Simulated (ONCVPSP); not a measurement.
## Before and after: ONCV potential for Ra (Z = 88)

Ra, optimised norm-conserving Vanderbilt (ONCV), made with ONCVPSP 4.0.1 (LDA (Perdew-Zunger), scalar-relativistic). Core [Xe] 4f14 5d10, reference 6s2 6p6 7s1.5 (charge +0.5). Waves: 6s+7s: rc 2.85 bohr, ncon 5, nbas 10, qcut 3.6 1/bohr, 2 projectors; 6p: rc 2.85 bohr, ncon 3, nbas 6, qcut 3.7 1/bohr, 2 projectors, debl 2.3 Ha; d scattering state at 0.26 Ha: rc 2.30 bohr, ncon 3, nbas 6, qcut 4.3 1/bohr, 2 projectors, debl 0.8 Ha. Local part: polynomial inside 1.90 bohr (lpopt 5, dvloc0 0 Ha). Core correction: none.

In the d channel the program set the typed energies aside and used 0.050, 0.850 Ha.

Change: reference 6s2 6p6 7s2.

Cutoffs: the cutoffs (Ha) at which the residual kinetic energy of the hardest occupied pseudo-wave falls to 1 and 0.1 mHa per electron; they do not see the model core or the augmentation charge, which bear on the density cutoff. Errors are all-electron minus pseudo energies relative to the spin-unpolarised reference configuration.

What does the change do?

The potential gets neither clearly harder nor softer (5.1 Ha and 9.3 Ha → 5.1 Ha and 9.3 Ha); neither file shows a bound ghost.

| quantity | base | changed |
| --- | --- | --- |
| cutoff, loose | 5.1 Ha | 5.1 Ha |
| cutoff, tight | 9.3 Ha | 9.3 Ha |
| bound ghosts | none | none |
| GHOST(+) flags under 300 eV | s at 29.1 eV, p at 86.5 eV | s at 31.5 eV, p at 89.0 eV |
| largest error over its own tests, meV | +6.7 | -4.1 |
| s: phases at 2.90 bohr within 0.05 rad from the reference energy up to (Ha; the scan ends near 5) | 1.0 | 1.1 |
| p: phases at 2.90 bohr within 0.05 rad from the reference energy up to (Ha; the scan ends near 5) | 3.0 | 3.1 |
| d: phases at 2.34 bohr within 0.05 rad from the reference energy up to (Ha; the scan ends near 5) | 2.5 | 2.5 |

Run times: of two timed runs behind this, the shorter took 3.4 s of wall time and the longer 3.5 s, on one thread (processor not recorded).
